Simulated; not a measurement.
Results of a calculation; reference values are marked as such.
Lr56+, 47 electrons, occupied as [Kr] 4d10 4f1.

Level of theory: Dirac Kohn-Sham, PBEsol, spin-unpolarised, spherical densities, finite nucleus; open shells fill j = l - 1/2 first; Fermi nuclear charge, rms radius 5.95 fm (estimated from 0.836 A^(1/3) + 0.57 fm) (a radial shooting solver on a logarithmic mesh with Libxc functionals).

Energy parts (hartree):
| part | energy |
|---|---|
| total | -35427.1578 |
| kinetic | 47287.6347 |
| electron-nucleus | -89485.0829 |
| Hartree | 7232.2156 |
| exchange-correlation | -461.9253 |

Orbitals (lengths in bohr, moments of r in powers of bohr; r(90%) holds 90 % of the orbital's charge):
orbital	occ.	eigenvalue (hartree)	r(90%)	<r^4>	<1/r>	<r^2>
1s1/2	2	-5737.687	0.0215	1.048e-07	152.5	0.0001872
2s1/2	2	-1207.193	0.0753	0.00001332	39.71	0.002700
2p1/2	2	-1174.339	0.0643	7.271e-06	39.87	0.001800
2p3/2	4	-923.4139	0.0801	0.00001718	26.01	0.002952
3s1/2	2	-392.8666	0.182	0.0004595	14.32	0.01738
3p1/2	2	-377.6034	0.174	0.0003783	14.26	0.01536
3p3/2	4	-317.1367	0.202	0.0006907	10.59	0.02108
3d3/2	4	-293.5559	0.179	0.0004207	10.46	0.01556
3d5/2	6	-282.1770	0.186	0.0004941	9.823	0.01703
4s1/2	2	-173.5560	0.359	0.007231	6.539	0.07174
4p1/2	2	-166.5177	0.356	0.006918	6.461	0.06948
4p3/2	4	-147.1946	0.399	0.01099	5.194	0.08820
4d3/2	4	-136.4439	0.390	0.009794	5.063	0.08157
4d5/2	6	-132.8121	0.401	0.01096	4.836	0.08654
4f5/2	1	-119.9982	0.368	0.007515	4.651	0.06934
4f7/2	0	-118.8446	0.372	0.007898	4.567	0.07129
5s1/2	0	-96.49530	0.615	0.06415	3.584	0.2185
5p1/2	0	-93.09784	0.618	0.06519	3.532	0.2193
5p3/2	0	-85.07020	0.675	0.09309	3.003	0.2629
5d3/2	0	-79.88559	0.679	0.09395	2.920	0.2617
5d5/2	0	-78.32848	0.693	0.1021	2.823	0.2730
5f5/2	0	-72.42003	0.684	0.09438	2.707	0.2586
5f7/2	0	-71.91478	0.689	0.09755	2.672	0.2631

The highest occupied level is 4f5/2 at -3265.3 eV. The density falls to 0.001 e/bohr^3 at r = 0.79 bohr. For comparison, the ionisation energy in NIST's Atomic Spectra Database is 3250 eV (theoretical). In exact Kohn-Sham theory the highest level is minus the ionisation energy, but local and semilocal functionals leave it too shallow, through self-interaction and a potential that decays too fast; potentials with the right tail come closer. Summed over all electrons, <r^2> = 1.886 bohr^2, which gives a Langevin (diamagnetic) susceptibility term of -1.49 x 10^-6 cm^3/mol. The electron density at the nucleus is 1.569e+07 e/bohr^3.

Beside tabulated values, note that spin-unpolarised runs miss the spin-polarisation part of the exchange energy of open shells.

The run behind this took 0.12 s of wall time on one thread (processor not recorded).
